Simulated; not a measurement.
`OB1C[CH2][Zn][CH2]1`, relaxed with RKS PBE0-D4/def2-TZVP in the Gaussian-basis code of the program from a GFN2-xTB geometry. The force threshold is 0.005 eV/Å; the program also tests the step.

The species carries charge 0 and has multiplicity 1.

Start:

```xyz
13

O     0.308   -1.110   -1.697
B     0.292   -0.089   -0.811
C     0.706   -0.434    0.709
C    -0.523   -0.520    1.627
Zn   -1.466    0.995    0.630
C    -0.288    1.320   -1.071
H     0.033   -0.899   -2.590
H     1.252   -1.380    0.758
H     1.377    0.339    1.098
H    -1.047   -1.463    1.471
H    -0.257   -0.444    2.678
H     0.343    2.152   -0.765
H    -0.730    1.533   -2.038
```

(1) How much energy does the relaxation release, and in how many steps? (Best estimate.)

(2) Which bonds change most? (An estimate is asked.)

(3) Give the relaxed structure. (Estimate.)

## Answers

(1) The calculation gave: 12.55 kJ/mol, in 11 steps, 1 of them rejected.

(2) The calculation gave: Zn5–C6 from 2.094 to 1.999 Å; C4–Zn5 from 2.044 to 1.972 Å; C3–C4 from 1.536 to 1.561 Å.

(3) The program gave:
```xyz
13

O     0.509   -1.031   -1.792
B     0.299   -0.090   -0.820
C     0.650   -0.545    0.685
C    -0.525   -0.455    1.708
Zn   -1.397    0.938    0.617
C    -0.392    1.284   -1.077
H     0.301   -0.697   -2.668
H     1.073   -1.556    0.664
H     1.451    0.123    1.032
H    -1.112   -1.375    1.729
H    -0.207   -0.223    2.722
H     0.206    2.147   -0.760
H    -0.856    1.481   -2.040
```

Wall-clock times of runs on this molecule (13 atoms): PBE0-D4/def2-TZVP relaxation, 23 s; PBE0-D4/def2-TZVP vibrational analysis, 76 s. They ran on one NVIDIA H100 GPU, with 2 threads of AMD EPYC 7R13. The hosts and some GPUs were shared, so the times are rough. The program was a development build.
